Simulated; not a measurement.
Results of a calculation; reference values are marked as such.
Ta, 73 electrons, occupied as [Xe] 4f14 5d1 6s2 6p2 (not the ground configuration).

Level of theory: scalar-relativistic Kohn-Sham, PBEsol, spin-unpolarised, spherical densities, finite nucleus; Fermi nuclear charge, rms radius 5.3507 fm (a radial shooting solver on a logarithmic mesh with Libxc functionals).

Energy parts (eV):
part                       energy
total                  -424425.54
kinetic                 466132.64
electron-nucleus      -1047666.18
Hartree                 165545.93
exchange-correlation     -8437.93

Orbitals (lengths in bohr, moments of r in powers of bohr):
orbital  occ.  eigenvalue (eV)      <r>
1s          2        -67329.14  0.01867
2s          2        -11575.47  0.07898
2p          6        -10148.79  0.07058
3s          2        -2657.504   0.2049
3p          6        -2232.984   0.2049
3d         10        -1736.682   0.1856
4s          2        -547.6566   0.4589
4p          6        -408.3416   0.4879
4d         10        -229.8443   0.5233
5s          2         -80.6652    1.094
5p          6         -46.6718    1.276
4f         14         -32.5179   0.6370
5d          1          -8.8905    1.944
6s          2          -8.5252    2.981
6p          2          -3.2205    4.027

The highest occupied level is 6p at -3.220 eV. Summed over all electrons, <r^2> = 88.79 bohr^2, which gives a Langevin (diamagnetic) susceptibility term of -70.3 x 10^-6 cm^3/mol. The density falls to 0.001 e/bohr^3 at r = 5.32 bohr.

Run time: the calculation behind this took 0.18 s of wall time on one thread (processor not recorded).
